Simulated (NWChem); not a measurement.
```csv
,SMILES,formula,geometry optimised at
A,C/C=C\[SiH3],C3H8Si,PBE0/def2-SVP
B,O1[SiH2][C@H](C1=O)F,C2H3FO2Si,PBE0/def2-SVP
C,O=C1C[Si@@H](F)O1,C2H3FO2Si,PBE0/def2-SVP
D,C1C[SiH2]C1,C3H8Si,PBE0/def2-SVP
```

Q: Rank by dipole moment, lowest first, as NWChem gives it at PBE/def2-TZVP. Flexible species stand in one conformer each, which need not be the lowest.

A: D (0.59 D), A (1.28 D), C (3.49 D), B (3.95 D)
